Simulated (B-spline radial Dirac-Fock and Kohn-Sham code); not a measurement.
Relativistic shifts of the levels of Pa⁶⁺

System: the Pa⁶⁺ ion, 1s2 2s2 2p6 3s2 3p6 3d10 4s2 4p6 4d10 4f14 5s2 5p6 5d10 6s2 6p5.

Both columns are ΔSCF binding energies of the configuration average from a B-spline atomic structure program: non-relativistic Hartree-Fock with a point nucleus, and Dirac-Fock with a finite nucleus and the Coulomb interaction alone, averaged over the two j levels with weights 2j+1.

```tsv
shell	Hartree-Fock (eV)	Dirac-Fock (eV)	shift (eV)	shift (%)
1s	98860.5	113381.9	+14521.41	+14.69
2s	17298.8	21292.3	+3993.43	+23.08
2p	16705.5	18075.1	+1369.55	+8.20
3s	4452.4	5474.2	+1021.84	+22.95
3p	4163.8	4552.6	+388.87	+9.34
3d	3630.5	3597.5	-32.97	-0.91
4s	1205.0	1477.7	+272.74	+22.64
4p	1071.2	1168.2	+96.98	+9.05
4d	824.2	809.1	-15.07	-1.83
4f	481.0	442.2	-38.85	-8.08
5s	330.8	393.2	+62.47	+18.88
5d	180.9	172.9	-7.98	-4.41
6s	104.5	118.1	+13.63	+13.05
6p	86.07	88.99	+2.92	+3.39
```

Relativity binds 1s, 2s, 2p, 3s, 3p, 4s, 4p, 5s, 6s, 6p more strongly, among those listed most of all 2s in relative terms, and 3d, 4d, 4f, 5d more weakly, because the contracted s and p shells screen the nucleus better.

Values without a named source are computed, but for edge energies of neutral atoms, which are taken from tables.
